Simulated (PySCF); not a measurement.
Vertical excitation energies

Species: C5H9PS.
SMILES: `C(=C)P(C=C)(=S)C`

The calculation used TDDFT PBE0/def2-SVPD, vertical, gas phase, core orbitals frozen in the response (PySCF). Geometry: GFN2-xTB, one conformer, isolated molecule. Torsions of this conformer, `[CH2:1]=[CH:2][P:3]([CH3:4])(=[S:5])[CH:6]=[CH2:7]`: C1–C2–P3–C4 -128°, C2–P3–C6–C7 -124°.

```tsv
state	E (eV)	E (hartree)	f	main configurations (H = HOMO, L = LUMO)
S1	4.36	0.1602	0.0039	H→L (100%)
S2	4.39	0.1614	0.0005	H-1→L (99%)
S3	5.25	0.1928	0.0023	H→L+1 (99%)
S4	5.31	0.1951	0.0042	H-1→L+1 (99%)
S5	5.85	0.2150	0.037	H→L+2 (86%), H→L+3 (10%)
S6	5.94	0.2183	0.027	H-1→L+2 (85%), H-1→L+3 (10%)
S7	6.41	0.2355	0.169	H-2→L (84%), H-3→L+1 (8%)
S8	6.48	0.2380	0.0018	H→L+3 (67%), H→L+2 (12%), H→L+5 (10%)
```

Triplets, Tamm–Dancoff:

```csv
state,E (eV),λ (nm),"main configurations (H = HOMO, L = LUMO)"
T1,4.20,295.0,"H-2→L (45%), H-1→L (34%), H-3→L+1 (16%)"
T2,4.25,291.7,H→L (85%)
T3,4.36,284.0,"H-1→L (64%), H-2→L (26%)"
```

The lowest singlet comes at 284 nm (421 kJ/mol) in the ultraviolet; it is very weak; its leading configuration is HOMO→LUMO (100%). The strongest level in the table is S7 at 6.41 eV (194 nm, f = 0.169). Löwdin shares by element: HOMO sulfur 74%, phosphorus 14%, carbon 5% or more; LUMO carbon 72% or more (atoms not listed hold the other 28%). Weighted by f, the mean energy of these states is 6.21 eV. Of the 8 states listed, 3 reach f = 0.01 and none stays under 0.0005. The listed states span 2.12 eV, and the widest gap between neighbours is 0.86 eV (S2 to S3). The window holds the lowest 8 singlets.

Time and hardware: the TDDFT PBE0/def2-SVPD run behind this (16 atoms in its input) needed 33 s on one thread (processor not recorded).
